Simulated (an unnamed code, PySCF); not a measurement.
Energy difference R1 + R2 → P1, each structure at its B3LYP-D3(BJ)/def2-TZVP stationary point, reached from a drawn start (curvature not checked).
R1: Cl4Ti (SMILES [Cl][Ti]([Cl])([Cl])[Cl]), charge 0, multiplicity 1.
R2, NH3 (SMILES N) (charge 0, multiplicity 1):
```xyz
4

N      0.001    -0.004     0.279
H     -0.581    -0.742    -0.102
H     -0.354     0.875    -0.080
H      0.933    -0.130    -0.098
```
P1, Cl4H3NTi (SMILES N.[Cl][Ti]([Cl])([Cl])[Cl]) (charge 0, multiplicity 1):
```
atom    x (Å)    y (Å)    z (Å)
----  -------  -------  -------
Ti    -0.5866   0.5752  -0.5730
Cl     0.6325   2.1933   0.3460
Cl     0.3352  -0.6400  -2.1924
Cl    -1.8831   1.8448  -1.8381
Cl    -2.1829  -0.3623   0.6605
N      0.7649  -0.7495   0.7466
H      0.5263  -1.7291   0.6296
H      1.7404  -0.6251   0.4948
H      0.6535  -0.5072   1.7260
```

P less R. No zero-point or thermal terms; no spin–orbit coupling. One arrangement of each flexible species, with no search for the lowest. No counterpoise correction.

Frozen-core correlation throughout.

Programs: unnamed code (Gaussian orbitals); PySCF for the D3/D4 terms. No computed number here is a measurement.

Give the reaction energy at the level B3LYP-D4/def2-TZVPPD.

-0.73 eV

Estimate the reaction energy that B3LYP-D3(BJ)/def2-TZVPPD returns for this input.

-0.76 eV

Predict the reaction energy from CCSD(T)/def2-SVPD.

-0.96 eV

The unnamed code is a program for electronic structure.
